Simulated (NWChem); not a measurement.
# BH4SCl; SMILES of its parts BCl.S

```xyz
7

B      0.9567     0.1633     0.0000
H      1.5778     0.0106    -1.0309
H      1.5778     0.0106     1.0309
Cl    -0.2108     1.5643     0.0000
S     -0.1427    -1.5547     0.0000
H     -1.0366    -1.2781     0.9786
H     -1.0366    -1.2781    -0.9786
```
Atoms are numbered in this order, from 1.

Results from NWChem. Pople sets run with spherical d functions. The geometry was optimised at PBE0/def2-SVP. B3LYP is NWChem's, with the RPA form of VWN correlation. Ions are spin-unrestricted doublets at the neutral geometry; other ion states weren't tried.

### Question
Order these by “ΔSCF minus −ε(HOMO) (eV)”, lowest first: Hartree-Fock/6-31+G*; B3LYP/6-31+G*; CAM-B3LYP/6-31+G*.

### Answer
Hartree-Fock/6-31+G* (-1.40), CAM-B3LYP/6-31+G* (1.13), B3LYP/6-31+G* (2.59)
